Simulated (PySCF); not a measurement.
Electrostatic solvation of a mixed set.

Computed with PySCF at CAM-B3LYP/def2-SVPD, non-relativistic, each on one gas-phase PBE0-D3(BJ)/def2-SVP geometry that isn't relaxed in the solvent. The solvent is an IEF-PCM continuum (Bondi radii, 1.10 Å for H, scaled by 1.2). Only the electrostatic response of the medium enters. Spin–orbit coupling is left out although an atom past zinc is present.

Question: Order them by E(solvent) − E(gas) in chloroform (ε = 4.711), most negative first (kJ/mol).
A. `[CH3:1][CH2:2][O:3][c:4]1[cH:5][cH:6][cH:7][cH:8][cH:9]1` with C1–C2–O3–C4 180°, C2–O3–C4–C5 180°
B. `[O:1]=[C:2]([OH:3])[GeH:4]([GeH3:5])[GeH3:6]` with O1–C2–O3–H 0°, O1–C2–Ge4–Ge5 -131°
C. `[BH3-][P+]1(C)C=CCC=C1`
D. `[CH2:1]=[CH:2][C:3](=[CH2:4])/[CH:5]=[CH:6]/[CH:7]=[N:8]/[CH3:9]` with C1–C2–C3–C4 -154°, C2–C3–C5–C6 19°, C5–C6–C7–N8 -179°
E. `O=[N+]([O-])c1cccs1`

Answer: C (-27.0), E (-19.7), B (-17.9), D (-16.0), A (-11.9).

```json
{"SMILES": "[BH3-][P+]1(C)C=CCC=C1", "charge": "0", "ΔE (kJ/mol)": "-27.0", "polarisation term (kJ/mol)": "-31.7", "HOMO shift (eV)": "+0.08", "dipole gas (D)": "6.06", "dipole solvent (D)": "7.54", "atoms": "20", "lowest singlet, gas (eV)": "5.81", "lowest singlet, solvent (eV)": "5.92"}
{"SMILES": "O=[N+]([O-])c1cccs1", "charge": "0", "ΔE (kJ/mol)": "-19.7", "polarisation term (kJ/mol)": "-22.9", "HOMO shift (eV)": "+0.21", "dipole gas (D)": "4.96", "dipole solvent (D)": "6.16", "atoms": "11", "lowest singlet, gas (eV)": "4.10", "lowest singlet, solvent (eV)": "4.20"}
{"SMILES": "O=[C](O)[GeH]([GeH3])[GeH3]", "charge": "0", "ΔE (kJ/mol)": "-17.9", "polarisation term (kJ/mol)": "-19.7", "HOMO shift (eV)": "+0.05", "dipole gas (D)": "1.70", "dipole solvent (D)": "2.09", "atoms": "14", "lowest singlet, gas (eV)": "5.12", "lowest singlet, solvent (eV)": "5.17"}
{"SMILES": "C=CC(=C)/C=C/C=N/C", "charge": "0", "ΔE (kJ/mol)": "-16.0", "polarisation term (kJ/mol)": "-18.2", "HOMO shift (eV)": "+0.04", "dipole gas (D)": "1.61", "dipole solvent (D)": "2.27", "atoms": "20", "lowest singlet, gas (eV)": "4.52", "lowest singlet, solvent (eV)": "4.60"}
{"SMILES": "CCOc1ccccc1", "charge": "0", "ΔE (kJ/mol)": "-11.9", "polarisation term (kJ/mol)": "-13.2", "HOMO shift (eV)": "-0.06", "dipole gas (D)": "1.37", "dipole solvent (D)": "1.73", "atoms": "19", "lowest singlet, gas (eV)": "5.18", "lowest singlet, solvent (eV)": "5.16"}
```

The polarisation term is half the interaction of the solute with the induced surface charges. Singlets are vertical TDDFT energies (frozen core, non-equilibrium response), the lowest in each medium.

Cost: 10 timed runs behind this (TDDFT CAM-B3LYP/def2-SVPD; inputs of 11 to 20 atoms) took 35 s to 14 min of wall time each (median 2.2 min), on one thread of various AMD EPYC and Arm Neoverse processors (where recorded). Some hosts were shared with other jobs, which can slow a run.
